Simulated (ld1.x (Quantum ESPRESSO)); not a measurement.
## What one change does to a pseudopotential (polonium, TM)

ld1.x (Quantum ESPRESSO) 7.5 input, shortened:

```
&input
   title='Po', zed=84., rel=2, dft='PBE', iswitch=3,
   config='[Xe] 4f14 5d10 6s2 6p3.5', rel_dist='average'
 /
 &inputp
   pseudotype=2, tm=.true., lloc=-2, rcloc=1.45,
   nlcc=.true., new_core_ps=.true., rcore=1.30
 /
3
6S  1  0   2.00   0.00  1.85  1.85  0.0
6P  2  1   3.50   0.00  2.30  2.30  0.0
5D  3  2  10.00   0.00  1.85  1.85  0.0
 &test
   configts(1)='5d10 6s2 6p3.5'
 /
```

Open shells are filled in proportion to 2j + 1 (rel_dist='average').

Change: all radii but the core radius scaled by about 1.26 (s 2.34, p 2.90, d 2.34 bohr); local potential all-electron potential smoothed inside 1.82 bohr (lloc = -2).

Cutoffs: the cutoffs (Ry, on a coarse ladder) from which the occupation-weighted sum of valence levels, in a spherical-Bessel basis at the reference potential, stays within 10 and 1 mRy of its value at 400 Ry; they do not see the model core or the augmentation charge, which bear on the density cutoff. Errors are all-electron minus pseudo energies relative to the spin-unpolarised reference configuration.

Problem. What does the change do?

Solution. The potential gets softer (60 Ry and 100 Ry → 50 Ry and 80 Ry); the bound ghost in s disappears; of the 7 tests that both files solve, the error grows in 0 and shrinks in 6 by more than 15 % and 0.3 meV (median size 9.6 → 5.2 meV). A larger radius leaves more room for a smooth pseudo-wave, so fewer plane waves are needed. That the errors move this way runs against the usual rule that smaller radii transfer better.

```tsv
quantity	base	changed
cutoff, loose	60 Ry	50 Ry
cutoff, tight	100 Ry	80 Ry
loose cutoff by channel (10 mRy a level)	s 25 Ry, p 12 Ry, d 50 Ry	s 12 Ry, p 6 Ry, d 40 Ry
bound ghosts	s	none
error for 5d10 6s2 6p4, meV [ΔE -3.77 eV]	+1.5	+1.1
error for 5d10 6s2 6p3, meV [ΔE 5.61 eV]	+1.6	+1.1
error for 5d10 6s2 6p2, meV [ΔE 22.81 eV]	+15	+8.1
error for 5d10 6s0 6p6, meV [ΔE 18.87 eV]	-12	-7.9
error for 5d10 6s2 6p4.3, meV [ΔE -5.21 eV]	+3.4	+2.6
error for 5d10 6s1 6p4, meV [ΔE 17.48 eV]	+9.6	+9.3
error for 5d10 6s2 6p1, meV [ΔE 48.56 eV]	+26	+5.2
```

 A true bound ghost makes a file unfit for plane-wave use even where its test errors are small: the radial tests pick states by their node count and pass the ghost by.

Of two timed runs behind this, the shorter needed 2.2 s of wall time and the longer 2.3 s, on one thread (processor not recorded).
